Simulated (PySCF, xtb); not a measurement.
C3H5FO2, SMILES C(O)(=O)[C@@H](F)C.

GFN2-xTB in xtb 6.7.1 at its own geometry gives an orbital gap of 4.89 eV and a dipole moment of 0.67 D.

The structure is a stationary point at PBE0-D3(BJ)/def2-SVP. The values are those of a single conformer.

Problem. What does M06-2X/def2-TZVP in PySCF give? (Estimate from the structure and the level; the computed values follow.)

Solution. gap 10.87 eV (levels -10.03 and 0.84 eV), dipole 0.23 D.
